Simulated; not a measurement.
Q: All-electron atom: Po XXX in [Kr] 4d10 4f8 5p1 (not the ground configuration). Method: scalar-relativistic Kohn-Sham, PBEsol, spin-polarised, spherical densities, finite nucleus; open shells are filled with parallel spins first (spin-orbit coupling, left out, can overturn this in heavy ions); Fermi nuclear charge, rms radius 5.5628 fm; computed with a radial shooting solver on a logarithmic mesh with Libxc functionals. Some entries of the table are withheld. Estimate them.

orbital,occ.,eigenvalue (eV),r(max) (bohr)
1s up,1,-94136.87,0.009484
1s down,1,-94136.55,0.009484
2s up,1,-17774.23,0.05527
2s down,1,-17773.72,0.05527
2p up,3,-15310.41,0.04623
2p down,3,-15309.87,0.04623
3s up,1,-5031.180,0.1558
3s down,1,-5023.709,0.1557
3p up,3,-4328.694,0.1564
3p down,3,-4320.998,0.1563
3d up,5,-3634.017,0.1274
3d down,5,-3628.027,0.1273
4s up,1,-1841.759,0.3447
4s down,1,-1830.638,0.3449
4p up,3,(1),0.3624
4p down,3,(2),0.3626
4d up,5,-1336.603,0.3631
4d down,5,-1326.017,0.3634
4f up,7,(3),0.3127
4f down,1,(4),0.3135
5p up,1,(5),0.7203
5p down,0,(6),0.7222

A: 
(1) 4p up eigenvalue (eV): -1602.467
(2) 4p down eigenvalue (eV): -1591.852
(3) 4f up eigenvalue (eV): -1053.599
(4) 4f down eigenvalue (eV): -1041.771
(5) 5p up eigenvalue (eV): -817.0590
(6) 5p down eigenvalue (eV): -809.3198

Cost: the calculation behind this took 0.23 s of wall time on one thread (processor not recorded).
